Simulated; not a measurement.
Values are calculated unless marked as measured or tabulated.
Q: Species: the einsteinium ion Es4+. Configuration: [Rn] 5f9. Code: a radial shooting solver on a logarithmic mesh with Libxc functionals. Model: scalar-relativistic Kohn-Sham, exchange-only B88, spin-unpolarised, spherical densities, finite nucleus; Fermi nuclear charge, rms radius 5.85 fm (estimated from 0.836 A^(1/3) + 0.57 fm). Some entries of the table are withheld. Estimate them.

| orbital | occ. | eigenvalue (eV) | <1/r> (bohr^-1) | <r> (bohr) |
|---|---|---|---|---|
| 1s | 2 | -139044.8 | 140.8 | 0.01220 |
| 2s | 2 | -26797.44 | 33.26 | 0.05115 |
| 2p | 6 | (1) | 26.56 | 0.04872 |
| 3s | 2 | -6956.309 | 12.16 | 0.1322 |
| 3p | 6 | (2) | 10.31 | 0.1382 |
| 3d | 10 | -4466.697 | 9.474 | 0.1262 |
| 4s | 2 | -1879.455 | 5.332 | 0.2841 |
| 4p | 6 | -1421.987 | 4.593 | 0.3093 |
| 4d | 10 | -1008.739 | 4.144 | 0.3197 |
| 4f | 14 | -588.1546 | 3.806 | 0.3100 |
| 5s | 2 | -465.6400 | 2.465 | 0.5774 |
| 5p | 6 | -319.1002 | 2.099 | 0.6538 |
| 5d | 10 | -177.9517 | (3) | 0.7541 |
| 6s | 2 | -101.1251 | 1.066 | 1.247 |
| 6p | 6 | -65.2351 | 0.8441 | 1.532 |
| 5f | 9 | (4) | 1.248 | 1.053 |
| 6d | 0 | -34.0435 | 0.5869 | 2.145 |
| 7s | 0 | -33.0290 | 0.4589 | (5) |
| 7p | 0 | -24.5285 | 0.3712 | 3.421 |

A: 
(1) 2p eigenvalue (eV): -21652.59
(2) 3p eigenvalue (eV): -5551.836
(3) 5d <1/r> (bohr^-1): 1.766
(4) 5f eigenvalue (eV): -48.8088
(5) 7s <r> (bohr): 2.775

The calculation behind this took 0.24 s of wall time on one thread (processor not recorded).
